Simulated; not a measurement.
Values are calculated unless marked as measured or tabulated.
Problem. Ionisation of Ac, [Rn] 6d1 7s2, to Ac+, [Rn] 7s2, under several functionals. Scalar-relativistic Kohn-Sham, spin-unpolarised, spherical densities, point nucleus; a radial shooting solver on a logarithmic mesh with Libxc functionals. The NIST Atomic Spectra Database gives 5.380 eV (measured). Rank these functionals by the error of their Delta-SCF ionisation energy: revPBE; HCTH/407; PBEsol; XLYP; exchange-only B88; LDA (Slater exchange, VWN5 correlation); SOGGA.

Solution. From best to worst: LDA (Slater exchange, VWN5 correlation) 5.273 eV (-0.107); HCTH/407 5.197 eV (-0.183); PBEsol 5.152 eV (-0.228); revPBE 5.079 eV (-0.301); SOGGA 5.070 eV (-0.310); XLYP 4.962 eV (-0.419); exchange-only B88 4.339 eV (-1.041). Spin polarisation and multiplet splitting are left out, so open shells lie too high by an amount that depends on their filling. Spin-orbit splitting is averaged out at the scalar-relativistic level.

Beside tabulated values, note that spin-unpolarised runs miss the spin-polarisation part of the exchange energy of open shells, and scalar-relativistic runs lack spin-orbit coupling.

Run times: 14 timed runs behind this needed 0.22 to 0.31 s of wall time each (median 0.26 s), on one thread (processor not recorded).
